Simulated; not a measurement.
# Nudged elastic band run: AsBF2H4

Input:

```yaml
crystal:
  periodic: [false, false, false]
  atoms:
    - { symbol: B, position_ang: [-1.360026, -1.228245, -0.935287] }
    - { symbol: H, position_ang: [-0.526697, -1.995771, -1.331926] }
    - { symbol: F, position_ang: [-1.426955, -0.899767, 0.338607] }
    - { symbol: F, position_ang: [-2.234549, -0.69282, -1.757854] }
    - { symbol: H, position_ang: [1.026438, 0.954902, -0.288751] }
    - { symbol: As, position_ang: [0.868628, 1.520881, 1.125673] }
    - { symbol: H, position_ang: [1.374292, 0.222947, 1.757599] }
    - { symbol: H, position_ang: [2.278869, 2.117773, 1.09194] }
basis:
  gaussian: { orbitals: def2-SVP }
hamiltonian:
  xc: b3lyp
neb:
  order_check: false
  images: 9
  f_tol: 0.03
  max_iterations: 60
  initial_path: linear
  final_atoms:
    - { symbol: B, position_ang: [-1.17421467, 0.09802044, 0.20219001] }
    - { symbol: H, position_ang: [1.07947233, -1.60962621, -1.79745508] }
    - { symbol: F, position_ang: [-1.5595187, -1.08542971, 0.64293841] }
    - { symbol: F, position_ang: [-1.68473755, 0.5102379, -0.94357538] }
    - { symbol: H, position_ang: [1.46732828, -1.1943178, -1.29126382] }
    - { symbol: As, position_ang: [0.02818942, 1.31741498, 1.3335364] }
    - { symbol: H, position_ang: [0.98310244, 0.19109551, 1.71411317] }
    - { symbol: H, position_ang: [0.86037846, 1.77250488, 0.1395173] }
```

Run as:

```bash
$ dft run input.yaml --threads 2 --pin off --max-ram 3072MiB --backend cpu --events-out ev --progress --plain --runs-dir out
```

Output, in part (warnings, iteration lines, the closing report on the highest movable image, with atoms numbered from 0):

```
NEB end point (image 0): max|allowed force component| = 2.935e-2 eV/Å (the criterion of neb.relax_end_points is 1.000e-2)
NEB end point (image 10): max|allowed force component| = 2.829e-2 eV/Å (the criterion of neb.relax_end_points is 1.000e-2)
NEB iter   1: max|band force component| = 3.918e1 eV/Å  barrier→ = 12.0147 eV  barrier← = 11.7244 eV  Δτ_max = 0.2000 Å  (288 SCF iters)
NEB iter   2: max|band force component| = 5.350e0 eV/Å  barrier→ = 5.8167 eV  barrier← = 5.5264 eV  Δτ_max = 0.2000 Å  (306 SCF iters)
NEB iter   3: max|band force component| = 4.530e0 eV/Å  barrier→ = 4.3252 eV  barrier← = 4.0349 eV  Δτ_max = 0.2000 Å  (286 SCF iters)
NEB iter   4: max|band force component| = 1.206e1 eV/Å  barrier→ = 2.9947 eV  barrier← = 2.7043 eV  Δτ_max = 0.1030 Å  (287 SCF iters)
NEB iter   5: max|band force component| = 3.386e0 eV/Å  barrier→ = 2.3582 eV  barrier← = 2.0678 eV  Δτ_max = 0.2000 Å  (258 SCF iters)
NEB iter   6: max|band force component| = 9.422e0 eV/Å  barrier→ = 2.3859 eV  barrier← = 2.0955 eV  Δτ_max = 0.1042 Å  (279 SCF iters)
NEB iter   7: max|band force component| = 3.535e0 eV/Å  barrier→ = 1.9077 eV  barrier← = 1.6173 eV  Δτ_max = 0.1938 Å  (254 SCF iters)
NEB iter   8: max|band force component| = 4.654e0 eV/Å  barrier→ = 1.4364 eV  barrier← = 1.1461 eV  Δτ_max = 0.1004 Å  (261 SCF iters)
NEB iter   9: max|band force component| = 3.274e0 eV/Å  barrier→ = 1.5277 eV  barrier← = 1.2373 eV  Δτ_max = 0.0993 Å  (251 SCF iters)
NEB iter  10: max|band force component| = 9.075e-1 eV/Å  barrier→ = 1.5427 eV  barrier← = 1.2524 eV  CI = image 6  Δτ_max = 0.1377 Å  (253 SCF iters)
NEB iter  11: max|band force component| = 1.949e0 eV/Å  barrier→ = 1.7565 eV  barrier← = 1.4662 eV  CI = image 6  Δτ_max = 0.0683 Å  (251 SCF iters)
NEB iter  12: max|band force component| = 1.712e0 eV/Å  barrier→ = 1.7688 eV  barrier← = 1.4784 eV  CI = image 6  Δτ_max = 0.0674 Å  (254 SCF iters)
NEB iter  13: max|band force component| = 5.152e-1 eV/Å  barrier→ = 1.6895 eV  barrier← = 1.3992 eV  CI = image 6  Δτ_max = 0.0572 Å  (257 SCF iters)
NEB iter  14: max|band force component| = 6.105e-1 eV/Å  barrier→ = 1.6839 eV  barrier← = 1.3936 eV  CI = image 6  Δτ_max = 0.0284 Å  (252 SCF iters)
NEB iter  15: max|band force component| = 3.624e-1 eV/Å  barrier→ = 1.6830 eV  barrier← = 1.3926 eV  CI = image 6  Δτ_max = 0.0283 Å  (252 SCF iters)
NEB iter  16: max|band force component| = 6.106e-1 eV/Å  barrier→ = 1.6818 eV  barrier← = 1.3915 eV  CI = image 6  Δτ_max = 0.0142 Å  (249 SCF iters)
NEB iter  17: max|band force component| = 1.704e-1 eV/Å  barrier→ = 1.6809 eV  barrier← = 1.3905 eV  CI = image 6  Δτ_max = 0.0285 Å  (243 SCF iters)
NEB iter  18: max|band force component| = 2.161e-1 eV/Å  barrier→ = 1.6793 eV  barrier← = 1.3889 eV  CI = image 6  Δτ_max = 0.0143 Å  (255 SCF iters)
NEB iter  19: max|band force component| = 1.592e-1 eV/Å  barrier→ = 1.6786 eV  barrier← = 1.3882 eV  CI = image 6  Δτ_max = 0.0142 Å  (256 SCF iters)
NEB iter  20: max|band force component| = 8.253e-2 eV/Å  barrier→ = 1.6780 eV  barrier← = 1.3876 eV  CI = image 6  Δτ_max = 0.0142 Å  (252 SCF iters)
NEB iter  21: max|band force component| = 5.856e-2 eV/Å  barrier→ = 1.6775 eV  barrier← = 1.3871 eV  CI = image 6  Δτ_max = 0.0142 Å  (254 SCF iters)
NEB iter  22: max|band force component| = 6.395e-2 eV/Å  barrier→ = 1.6770 eV  barrier← = 1.3867 eV  CI = image 6  Δτ_max = 0.0071 Å  (252 SCF iters)
NEB iter  23: max|band force component| = 8.729e-2 eV/Å  barrier→ = 1.6768 eV  barrier← = 1.3865 eV  CI = image 6  Δτ_max = 0.0035 Å  (208 SCF iters)
NEB iter  24: max|band force component| = 3.906e-2 eV/Å  barrier→ = 1.6768 eV  barrier← = 1.3864 eV  CI = image 6  Δτ_max = 0.0071 Å  (196 SCF iters)
NEB iter  25: max|band force component| = 7.249e-2 eV/Å  barrier→ = 1.6766 eV  barrier← = 1.3863 eV  CI = image 6  Δτ_max = 0.0035 Å  (223 SCF iters)
NEB iter  26: max|band force component| = 5.242e-2 eV/Å  barrier→ = 1.6766 eV  barrier← = 1.3862 eV  CI = image 6  Δτ_max = 0.0018 Å  (203 SCF iters)
NEB iter  27: max|band force component| = 2.967e-2 eV/Å  barrier→ = 1.6765 eV  barrier← = 1.3862 eV  CI = image 6  Δτ_max = 0.0000 Å  (417 SCF iters)
Total energy: -67006.62042186 eV, -2462.4478817847 hartree
Atom 0 at    -0.767937    -0.375593    -0.426898 Å, force     0.003504     0.023045    -0.022290 eV/Å
Atom 1 at     0.205193    -1.119356    -1.028651 Å, force     0.000973    -0.006210     0.004541 eV/Å
Atom 2 at    -1.514028    -1.207791     0.328668 Å, force     0.003515    -0.003275     0.000030 eV/Å
Atom 3 at    -1.355470     0.373565    -1.383571 Å, force     0.000421    -0.006404     0.011124 eV/Å
Atom 4 at     0.538599    -0.397836    -0.329663 Å, force    -0.008255    -0.007188     0.006850 eV/Å
Atom 5 at     0.278816     1.057799     0.997486 Å, force     0.000150    -0.001115     0.000722 eV/Å
Atom 6 at     1.205759     0.089702     1.735737 Å, force     0.002920    -0.000113    -0.001086 eV/Å
Atom 7 at     1.409069     1.579410     0.106893 Å, force    -0.003228     0.001261     0.000109 eV/Å
Dipole moment:     0.512714    -0.008319     0.042611 e Å
```

It converged. Another band between the same ends (9 images) ends at a top of the same energy, where a vibrational analysis finds 1 clearly imaginary mode. The orbitals stay closed-shell, which can raise the energy where a bond breaks towards radicals; this wasn't checked here.

Final band (atoms are numbered from 1 in the order of the input):

```csv
image,path coordinate (Å),energy (eV),B1–H2 (Å),H5–As6 (Å),B1–As6 (Å)
0,0.00,0.00,1.20,1.53,4.10
1,0.61,0.01,1.20,1.53,3.90
2,1.22,0.02,1.20,1.53,3.73
3,1.82,0.06,1.20,1.53,3.47
4,2.43,0.21,1.20,1.53,3.09
5,3.04,0.69,1.21,1.59,2.64
6,3.64,1.68,1.36,1.99,2.28
7,4.26,0.84,1.90,2.51,2.10
8,4.89,0.42,2.44,2.98,2.06
9,5.50,0.31,2.92,3.48,2.05
10,6.12,0.29,3.46,3.91,2.05
```

Run time: 8.7 min on 2 threads of Arm Neoverse V1, on a shared host, peak memory 0.22 GiB.
